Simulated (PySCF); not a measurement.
**Magnetic susceptibility: `FC(C(O)C(F)(F)F)(F)F`, C3H2F6O**

Molfile (atoms numbered from 1):
```
C3H2F6O
     RDKit          3D

 12 11  0  0  0  0  0  0  0  0999 V2000
   -0.3985    1.4733   -0.6245 O   0  0  0  0  0  0  0  0  0  0  0  0
   -0.0781    0.4336    0.2344 C   0  0  0  0  0  0  0  0  0  0  0  0
   -1.0116   -0.7829    0.0393 C   0  0  0  0  0  0  0  0  0  0  0  0
   -0.9068   -1.6534    1.0431 F   0  0  0  0  0  0  0  0  0  0  0  0
   -2.2845   -0.3518    0.0259 F   0  0  0  0  0  0  0  0  0  0  0  0
   -0.8081   -1.4378   -1.0965 F   0  0  0  0  0  0  0  0  0  0  0  0
    1.3878    0.0526   -0.0519 C   0  0  0  0  0  0  0  0  0  0  0  0
    1.7512   -1.0239    0.6535 F   0  0  0  0  0  0  0  0  0  0  0  0
    1.6099   -0.2113   -1.3316 F   0  0  0  0  0  0  0  0  0  0  0  0
    2.2015    1.0448    0.3062 F   0  0  0  0  0  0  0  0  0  0  0  0
   -1.3234    1.7386   -0.5243 H   0  0  0  0  0  0  0  0  0  0  0  0
   -0.1382    0.7175    1.3004 H   0  0  0  0  0  0  0  0  0  0  0  0
  1  2  1  0
  2  3  1  0
  3  4  1  0
  3  5  1  0
  3  6  1  0
  2  7  1  0
  7  8  1  0
  7  9  1  0
  7 10  1  0
  1 11  1  0
  2 12  1  0
M  END
```

Computed with PySCF 2.14.0, GIAO BHandHLYP/pcSseg-1 magnetisability, rotational g tensor and spin-rotation constants, non-relativistic, gas phase. Geometry: GFN2-xTB.

**Question.** How diamagnetic is it, and how anisotropic?

**Answer.** Isotropic -1179 × 10⁻³⁰ J/T², or -71.0 × 10⁻⁶ cm³/mol; principal values -1219, -1173, -1144 × 10⁻³⁰ J/T², anisotropy 66 × 10⁻³⁰ J/T² (root of half the summed squared differences of the principal values). The susceptibility is in cgs units.

**Question.** Split it along the inertial axes a, b, c into diamagnetic and paramagnetic parts about the centre of mass, with the quadrupole moment.

**Answer.** 
```csv
axis,χ (10⁻⁶ cm³/mol),diamagnetic (10⁻⁶ cm³/mol),paramagnetic (10⁻⁶ cm³/mol),summed x² of all electrons (Å²),quadrupole Θ (D Å)
a,-69.0,-601.0,532.1,197.2,-4.84
b,-72.6,-1066.1,993.5,87.6,+2.60
c,-71.4,-1208.4,1136.9,54.1,+2.24
```
Anisotropies 2χaa − χbb − χcc = +6.1 and 2χbb − χaa − χcc = -4.8 × 10⁻⁶ cm³/mol. Θ is traceless in Buckingham's convention.

**Question.** And the rotational g tensor?

**Answer.** 
```csv
axis,rotational constant (GHz),g,nuclear part,electronic part
a,2.1119,-0.0237,0.5042,-0.5279
b,1.0618,-0.0123,0.4833,-0.4956
c,0.9359,-0.0113,0.4886,-0.4999
```
Asymmetric top; isotopes 12C, 19F, 1H, 16O; no vibrational averaging.

The PySCF run behind this (12 atoms in its input) took 28 s on one thread of Arm Neoverse V2, with a peak memory of 0.78 GiB. The host was shared with other jobs.
